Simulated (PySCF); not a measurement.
H$_{3}$BeFGe (SMILES [F][Be][GeH3]), singlet, geometry from GFN2-xTB (such geometries of metal compounds can be far from the true shape); PBE0/6-31G, SS(V)PE(chloroform) (PySCF).

Here is a job for PySCF.
```python
from pyscf import gto, scf, dft, solvent

mol = gto.Mole()
mol.atom = '''
    Be   -0.34748178    0.97056370   -0.87185595
    F    -0.64988872    1.96455296   -1.76282013
    Ge    0.19013974   -0.57177422    0.51309672
    H     1.04823141   -1.69910697    0.02173284
    H     0.98657756   -0.19092631    1.72523557
    H    -0.88035517   -1.37642320    1.18674160
'''
mol.basis = '6-31g'
mol.verbose = 4
mol.build()

mf = dft.RKS(mol)
mf.xc = 'pbe0'
mf = mf.PCM()
mf.with_solvent.method = 'SS(V)PE'
mf.with_solvent.eps = 4.7113
mf.kernel()
```

Output, abridged:

```
PySCF version 2.14.0

[INPUT] verbose = 4
[INPUT] num. atoms = 6
[INPUT] num. electrons = 48
[INPUT] charge = 0
[INPUT] spin (= nelec alpha-beta = 2S) = 0
[INPUT] symmetry False subgroup None
[INPUT] Mole.unit = angstrom
[INPUT] Symbol           X                Y                Z      unit          X                Y                Z       unit  Magmom
[INPUT]  1 Be    -0.347481780000   0.970563700000  -0.871855950000 AA   -0.656645397476   1.834099579445  -1.647568965572 Bohr   0.0
[INPUT]  2 F     -0.649888720000   1.964552960000  -1.762820130000 AA   -1.228111692244   3.712467051604  -3.331247252570 Bohr   0.0
[INPUT]  3 Ge     0.190139740000  -0.571774220000   0.513096720000 AA    0.359312033996  -1.080496680887   0.969612276213 Bohr   0.0
[INPUT]  4 H      1.048231410000  -1.699106970000   0.021732840000 AA    1.980870280067  -3.210846829640   0.041069115509 Bohr   0.0
[INPUT]  5 H      0.986577560000  -0.190926310000   1.725235570000 AA    1.864361389042  -0.360798435874   3.260222727658 Bohr   0.0
[INPUT]  6 H     -0.880355170000  -1.376423200000   1.186741600000 AA   -1.663630163645  -2.601062879497   2.242616604628 Bohr   0.0

nuclear repulsion = 128.790337771099
number of shells = 27
number of NR pGTOs = 146
number of NR cGTOs = 51
basis = 6-31g
ecp = {}

******** <class 'pyscf.solvent._attach_solvent.PCMRKS'> ********
method = PCMRKS
initial guess = minao
damping factor = 0
level_shift factor = 0
DIIS = <class 'pyscf.scf.diis.CDIIS'>
diis_start_cycle = 1
diis_space = 8
diis_damp = 0
SCF conv_tol = 1e-09
SCF conv_tol_grad = None
SCF max_cycles = 50
direct_scf = True
direct_scf_tol = 1e-13
XC library pyscf.dft.libxc version 7.1.2
    S. Lehtola, C. Steigemann, M. J. T. Oliveira, and M. A. L. Marques,  SoftwareX 7, 1–5 (2018)
XC functionals = pbe0
    C. Adamo and V. Barone,  J. Chem. Phys. 110, 6158 (1999)
    M. Ernzerhof and G. E. Scuseria,  J. Chem. Phys. 110, 5029 (1999)
radial grids:
    Treutler-Ahlrichs [JCP 102, 346 (1995); DOI:10.1063/1.469408] (M4) radial grids

becke partition: Becke, JCP 88, 2547 (1988); DOI:10.1063/1.454033
pruning grids: <function nwchem_prune>
grids dens level: 3
symmetrized grids: False
atomic radii adjust function: <function treutler_atomic_radii_adjust>
small_rho_cutoff = 0
******** <class 'pyscf.solvent.pcm.PCM'> (In testing) ********

WARN: PCM is an experimental feature. It is still in testing.
Features and APIs may be changed in the future.

lebedev_order = 29 (302 grids per sphere)
eps = 4.7113
frozen = False
Set gradient conv threshold to 3.16228e-05
Initial guess from minao.
tot grids = 78048
PCM E_diel = -0.000861658589821857
Solvent Energy = -0.000861658589821857
init E= -2192.11974332372
  HOMO = -0.332578866493288  LUMO = -0.0426204329150475  gap/eV = 7.89017
PCM E_diel = -0.0107356228722957
Solvent Energy = -0.0107356228722957
cycle= 1 E= -2192.63926483258  delta_E= -0.52  |g|= 0.581  |ddm|= 2.13
  HOMO = -0.285687910885064  LUMO = -0.000327826401786997  gap/eV = 7.76504
PCM E_diel = -0.00260007916640857
Solvent Energy = -0.00260007916640857
cycle= 2 E= -2192.51837265671  delta_E= 0.121  |g|= 1.04  |ddm|= 1.09
  HOMO = -0.314229699441886  LUMO = -0.00837643689318134  gap/eV = 8.32269
PCM E_diel = -0.00719349295777077
Solvent Energy = -0.00719349295777077
cycle= 3 E= -2192.69971815421  delta_E= -0.181  |g|= 0.0158  |ddm|= 0.707
  HOMO = -0.315747440235839  LUMO = -0.00775403414613192  gap/eV = 8.38093
PCM E_diel = -0.00719635929459994
Solvent Energy = -0.00719635929459994
cycle= 4 E= -2192.69977874498  delta_E= -6.06e-05  |g|= 0.00896  |ddm|= 0.0282
  HOMO = -0.315259899278182  LUMO = -0.00752837368322272  gap/eV = 8.37380
PCM E_diel = -0.00720758072990716
Solvent Energy = -0.00720758072990716
cycle= 5 E= -2192.69978601282  delta_E= -7.27e-06  |g|= 0.00113  |ddm|= 0.00549
  HOMO = -0.315138346383018  LUMO = -0.00745850445008365  gap/eV = 8.37239
PCM E_diel = -0.0072162325887175
Solvent Energy = -0.0072162325887175
cycle= 6 E= -2192.69978627029  delta_E= -2.57e-07  |g|= 0.000157  |ddm|= 0.00157
  HOMO = -0.315152531512893  LUMO = -0.00746088097785757  gap/eV = 8.37272
PCM E_diel = -0.00721900576570796
Solvent Energy = -0.00721900576570796
cycle= 7 E= -2192.69978627769  delta_E= -7.4e-09  |g|= 4.45e-05  |ddm|= 0.000341
  HOMO = -0.315158367193684  LUMO = -0.00746494610873933  gap/eV = 8.37276
PCM E_diel = -0.00721851574853917
Solvent Energy = -0.00721851574853917
cycle= 8 E= -2192.69978627817  delta_E= -4.76e-10  |g|= 4.88e-06  |ddm|= 5.96e-05
  HOMO = -0.315157293597915  LUMO = -0.0074639461121001  gap/eV = 8.37276
PCM E_diel = -0.00721853567917124
Solvent Energy = -0.00721853567917124
Extra cycle  E= -2192.69978627817  delta_E= 2.73e-12  |g|= 6.12e-06  |ddm|= 1.09e-05
converged SCF energy = -2192.69978627817
```
